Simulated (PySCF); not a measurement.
A GIAO shielding run with PySCF 2.14.0 with density-fitted response routines (density fitting, non-relativistic, gas phase) on `C#CC(=O)N(C)CC`, C₆H₉NO:

```
{"job": {"kind": "nmr", "xc": "PBE0", "basis": "pcSseg-1"}, "charge": 0, "multiplicity": 1}
C      2.476145    -1.856304     0.356440
C      1.914371    -0.804251     0.221236
C      1.423763     0.535841    -0.027248
O      2.176019     1.417871    -0.398950
N      0.098523     0.714209     0.188494
C     -0.487305     2.003507    -0.084336
C     -0.788143    -0.353414     0.590933
C     -1.401674    -1.082994    -0.603689
H      2.930406    -2.793990     0.492277
H      0.313051     2.681676    -0.375690
H     -0.983523     2.390454     0.808482
H     -1.214123     1.938497    -0.896864
H     -0.226199    -1.065487     1.201117
H     -1.580170     0.082234     1.207663
H     -1.973846    -0.396635    -1.222632
H     -2.066221    -1.869291    -0.256362
H     -0.618072    -1.529894    -1.210782
```

Hardware: 1 thread of an Arm Neoverse V1, shared host. The job also computes population analyses, field gradients.

(1) How large is the calculation?

(2) How long does it take?

## Answers

(1) 60 electrons, 181 basis functions and 929 auxiliary functions.

(2) 36 s of wall time, with 16 SCF cycles and 5 response iterations. Times on a shared host scatter by some tens of per cent.
